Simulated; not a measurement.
Values are calculated unless marked as measured or tabulated.
Question: All-electron atom: the neptunium ion Np+ in [Rn] 5f5 7s1 (not the ground configuration). Level of theory: scalar-relativistic Kohn-Sham, r2SCAN, spin-polarised, spherical densities, finite nucleus; open shells are filled with parallel spins first (spin-orbit coupling, left out, can overturn this in heavy ions); meta-GGA in the generalised Kohn-Sham scheme; Fermi nuclear charge, rms radius 5.7436 fm (a radial shooting solver on a logarithmic mesh with Libxc functionals). Some entries of the table are withheld. Estimate them.

| orbital | occ. | eigenvalue (hartree) | <r^2> (bohr^2) |
|---|---|---|---|
| 1s up | 1 | -4379.041 | 0.0002541 |
| 1s down | 1 | -4379.041 | 0.0002541 |
| 2s down | 1 | -823.6379 | 0.003788 |
| 2s up | 1 | -823.6375 | 0.003788 |
| 2p down | 3 | -682.0350 | 0.003405 |
| 2p up | 3 | -682.0348 | 0.003405 |
| 3s up | 1 | -209.3304 | 0.02423 |
| 3s down | 1 | -209.3075 | 0.02423 |
| 3p up | 3 | -169.9833 | 0.02610 |
| 3p down | 3 | -169.9595 | 0.02609 |
| 3d up | 5 | -136.2316 | 0.02178 |
| 3d down | 5 | -136.2136 | 0.02178 |
| 4s up | 1 | -54.07604 | 0.1116 |
| 4s down | 1 | -54.06458 | 0.1116 |
| 4p up | 3 | -41.18018 | 0.1304 |
| 4p down | 3 | -41.17242 | 0.1305 |
| 4d up | 5 | -28.30132 | 0.1424 |
| 4d down | 5 | -28.29198 | 0.1424 |
| 4f up | 7 | -14.74844 | 0.1413 |
| 4f down | 7 | -14.72903 | 0.1412 |
| 5s up | 1 | -12.20400 | 0.4809 |
| 5s down | 1 | -12.13663 | 0.4780 |
| 5p up | 3 | -8.22587 | 0.6116 |
| 5p down | 3 | -8.12905 | 0.6069 |
| 5d up | 5 | -4.02957 | 0.8525 |
| 5d down | 5 | -3.90337 | 0.8462 |
| 6s up | 1 | -2.03264 | 2.356 |
| 6s down | 1 | -1.91426 | 2.428 |
| 6p up | 3 | -1.08038 | 3.652 |
| 6p down | 3 | -0.99244 | 3.743 |
| 7s up | 1 | -0.34186 | 16.17 |
| 5f up | 5 | (1) | 2.712 |
| 5f down | 0 | (2) | 3.105 |

Answer: 
(1) 5f up eigenvalue (hartree): -0.30169
(2) 5f down eigenvalue (hartree): -0.16789

The run behind this took 0.3 s of wall time on one thread (processor not recorded).
